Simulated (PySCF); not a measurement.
C5H16BNOSi.
Structure used (PBE0-D3(BJ)/def2-SVP), in Å, numbered top down from 1:
```xyz
25
C5H16BNOSi angstrom
C      2.7052   -1.1961    0.0716
N      2.3421    0.1938   -0.0276
C      3.4488    1.1019   -0.1604
B      1.0043    0.6305    0.0042
O     -0.0104   -0.2734    0.1348
Si    -1.6849   -0.1467    0.2084
C     -2.3633   -0.4743   -1.5063
C     -2.1823    1.5585    0.8057
C     -2.2518   -1.4610    1.4126
H      3.2615   -1.5326   -0.8230
H      3.3517   -1.3821    0.9494
H      1.7989   -1.8067    0.1699
H      4.0457    0.8870   -1.0667
H      4.1356    1.0367    0.7044
H      3.0823    2.1350   -0.2290
H      0.7866    1.8241   -0.0845
H     -3.4649   -0.4561   -1.5087
H     -2.0099    0.2867   -2.2198
H     -2.0381   -1.4602   -1.8734
H     -1.7470    1.7740    1.7941
H     -3.2781    1.6313    0.8946
H     -1.8456    2.3425    0.1103
H     -1.9259   -2.4601    1.0836
H     -1.8303   -1.2809    2.4139
H     -3.3497   -1.4732    1.5018
```

Level: PBE0/pcSseg-1 in PySCF, non-relativistic, on one gas-phase PBE0-D3(BJ)/def2-SVP geometry that isn't relaxed in the solvent. The solvent is an IEF-PCM continuum (van der Waals radii × 1.2). Specific hydrogen bonds and non-electrostatic terms are outside this model.

| run | E − E(gas) (kJ/mol) | HOMO (eV) | HOMO–LUMO gap (eV) | dipole (D) |
| --- | --- | --- | --- | --- |
| gas | 0.00 | -6.62 | 7.87 | 0.17 |
| P | -3.96 | -6.61 | 7.90 | 0.20 |
| Q | -9.00 | -6.64 | 7.87 | 0.22 |

The runs were made in cyclohexane and dichloromethane. Which run belongs to which solvent?

P = cyclohexane, Q = dichloromethane. The dielectric constants are 2.017 (cyclohexane), 8.93 (dichloromethane), and the energy falls further as ε rises. In this model the ground state sees the solvent through ε alone.

How constant is the ratio of the lowering to (ε − 1)/(2ε + 1)?

| solvent | (ε − 1)/(2ε + 1) | E − E(gas) (kJ/mol) | ratio (kJ/mol) | polarisation term (kJ/mol) |
| --- | --- | --- | --- | --- |
| cyclohexane | 0.202 | -3.96 | -19.6 | -4.10 |
| dichloromethane | 0.420 | -9.00 | -21.4 | -9.79 |

The ratio changes by +9.2 % in size from cyclohexane to dichloromethane. The polarisation term is half the interaction of the solute with the induced surface charges.

Timing: 3 timed runs behind this (PBE0/pcSseg-1 NMR shielding; inputs of 25 atoms) took 1.7 to 1.8 min of wall time each, on one thread of Arm Neoverse N1. The hosts were shared with other jobs.
